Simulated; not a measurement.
BF2, charge +1, singlet, at a GFN2-xTB geometry (a state made from the parent by changing its charge), with bond 1-2 at 2.4 times its length; CASSCF(4,6)/def2-SVP.

The program was given this input:
Input:
```yaml
crystal:
  periodic: [false, false, false]
  atoms:
    - {symbol: F, position_ang: [0.00000000, 0.00000000, -2.92549920]}
    - {symbol: B, position_ang: [0.00000000, 0.00000000, 0.00000000]}
    - {symbol: F, position_ang: [0.00000000, 0.00000000, 1.21895800]}
basis:
  gaussian:
    orbitals: def2-SVP
hamiltonian:
  xc: hf
total_charge: 1
magnetization: {spin_polarized: false}
correlation: {active_space: {window: {electrons: 4, orbitals: 6}}}
```

Output, abridged:

```
Functional definition: HF
398 factors; integrals over basis functions are off by at most 1.0e-3 eV
mean field evaluation 1: about -6043.9684 eV, gradient 7.7e1 eV
mean field evaluation 2: about -6043.9685 eV, gradient 7.7e1 eV
mean field evaluation 4: about -6047.6608 eV, gradient 6.3e1 eV
mean field evaluation 8: about -6058.6954 eV, gradient 3.3e1 eV
mean field evaluation 16: about -6060.6432 eV, gradient 8.5e-5 eV
mean field evaluation 32: about -6056.3704 eV, gradient 6.9e-5 eV
mean field evaluation 64: about -6057.5318 eV, gradient 2.6e-4 eV
mean field evaluation 96: about -6060.6432 eV, gradient 4.9e-2 eV
mean field -6060.64323761 eV, -222.7245309307 hartree, gradient 1.0e-6 eV, S^2 0.000000; 10 other end points of the search recorded, 0 dependent functions left out
reference -6060.64323761 eV, -222.7245309307 hartree; 11, 11 occupied and 31, 31 virtual orbitals, 398 factors
state -6066.84246782 eV, -222.9523484389 hartree
Total energy: -6066.84246782 eV, -222.9523484389 hartree
```
